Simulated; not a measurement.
## A relaxation, step by step

CH11AlN2, singlet, PBE0-D4/def2-TZVP. Settings:

```yaml
hamiltonian: {xc: pbe0, dispersion: d4}
relax: {f_tol: 0.005, max_steps: 200}
```

Start, a step off a saddle point along its unstable mode:

```csv
atom,x (Å),y (Å),z (Å)
Al1,-0.4146,-0.0279,-0.4174
C2,0.4205,-1.9652,-0.7521
H3,0.0212,0.6857,-1.7833
H4,-1.8578,-0.4352,0.1467
H5,-1.3685,2.1423,1.1785
N6,-0.9943,2.0715,0.2379
H7,1.0811,-0.8684,0.5667
N8,1.0441,-0.0479,1.0065
H9,-0.3478,-2.1385,-1.5036
H10,1.3941,-2.0878,-1.2622
H11,0.3488,-2.8107,-0.0387
H12,-1.7494,2.3196,-0.3962
H13,-0.2741,2.7769,0.1234
H14,0.8108,-0.1257,1.9917
H15,1.8859,0.5111,0.9018
```

```json
{"step": "1", "energy less the last (meV)": "1379.6", "largest force component (eV/Å)": "5.740"}
{"step": "2", "energy less the last (meV)": "870.3", "largest force component (eV/Å)": "0.793"}
{"step": "3", "energy less the last (meV)": "724.3", "largest force component (eV/Å)": "0.611"}
{"step": "4", "energy less the last (meV)": "639.4", "largest force component (eV/Å)": "1.411"}
{"step": "5", "energy less the last (meV)": "521.0", "largest force component (eV/Å)": "0.898"}
{"step": "6", "energy less the last (meV)": "397.6", "largest force component (eV/Å)": "0.461"}
{"step": "7", "energy less the last (meV)": "322.5", "largest force component (eV/Å)": "0.992"}
{"step": "8", "energy less the last (meV)": "256.4", "largest force component (eV/Å)": "0.795"}
{"step": "9", "energy less the last (meV)": "191.2", "largest force component (eV/Å)": "0.106"}
{"step": "10 (rejected trial)", "energy less the last (meV)": "271.5", "largest force component (eV/Å)": "0.544"}
{"step": "11", "energy less the last (meV)": "183.5", "largest force component (eV/Å)": "0.089"}
{"step": "12", "energy less the last (meV)": "175.5", "largest force component (eV/Å)": "0.202"}
{"step": "13", "energy less the last (meV)": "162.7", "largest force component (eV/Å)": "0.460"}
{"step": "14", "energy less the last (meV)": "129.5", "largest force component (eV/Å)": "0.629"}
{"step": "15", "energy less the last (meV)": "77.0", "largest force component (eV/Å)": "0.324"}
{"step": "16", "energy less the last (meV)": "47.1", "largest force component (eV/Å)": "0.433"}
{"step": "17", "energy less the last (meV)": "10.1", "largest force component (eV/Å)": "0.194"}
{"step": "18", "energy less the last (meV)": "1.7", "largest force component (eV/Å)": "0.029"}
{"step": "19 (rejected trial)", "energy less the last (meV)": "1.7", "largest force component (eV/Å)": "0.059"}
{"step": "20", "energy less the last (meV)": "1.5", "largest force component (eV/Å)": "0.011"}
{"step": "21", "energy less the last (meV)": "0.9", "largest force component (eV/Å)": "0.097"}
{"step": "22", "energy less the last (meV)": "0.2", "largest force component (eV/Å)": "0.017"}
{"step": "23", "energy less the last (meV)": "0.1", "largest force component (eV/Å)": "0.015"}
{"step": "24", "energy less the last (meV)": "0.0", "largest force component (eV/Å)": "0.005"}
{"step": "25", "energy less the last (meV)": "0.0", "largest force component (eV/Å)": "0.003"}
```

Step 2, positions (Å) and forces (eV/Å):

```tsv
atom	x	y	z	Fx	Fy	Fz
Al1	-0.393	-0.067	-0.420	-0.195	-0.472	-0.471
C2	0.348	-1.989	-0.835	-0.144	0.202	0.010
H3	0.002	0.708	-1.776	0.010	0.115	-0.018
H4	-1.863	-0.410	0.144	-0.066	0.062	0.066
H5	-1.351	2.128	1.185	0.002	0.001	-0.002
N6	-0.965	2.045	0.251	-0.032	0.167	0.071
H7	1.179	-0.905	0.641	0.685	-0.686	0.270
N8	1.056	0.013	1.054	-0.235	0.793	0.233
H9	-0.364	-2.298	-1.622	0.225	-0.033	0.173
H10	1.356	-2.056	-1.283	-0.193	0.047	0.001
H11	0.301	-2.767	-0.051	-0.092	0.159	-0.162
H12	-1.718	2.261	-0.397	0.072	-0.090	0.019
H13	-0.260	2.765	0.129	-0.005	0.002	-0.003
H14	0.801	-0.031	2.033	-0.029	-0.135	-0.082
H15	1.872	0.603	0.946	-0.004	-0.131	-0.105
```

Last step (25):

```xyz
15
angstrom
Al -0.2144 -0.5601 -0.7925
C 0.3847 -2.4184 -1.0789
H 0.1633 0.5423 -1.9064
H -1.6817 -0.3503 -0.1377
H -1.2462 2.9169 1.7519
N -0.8541 2.4228 0.9600
H 0.9011 -0.4791 1.5597
N 0.9150 0.1298 0.7489
H -0.1718 -2.8886 -1.8966
H 1.4449 -2.4784 -1.3486
H 0.2333 -3.0493 -0.1960
H -1.5653 1.7876 0.6055
H -0.6802 3.1041 0.2305
H 0.4878 1.0381 1.0096
H 1.8834 0.2822 0.4905
```

Hardware: 8 CPU threads of an Arm Neoverse V2, shared host. Wall time about 33 s.
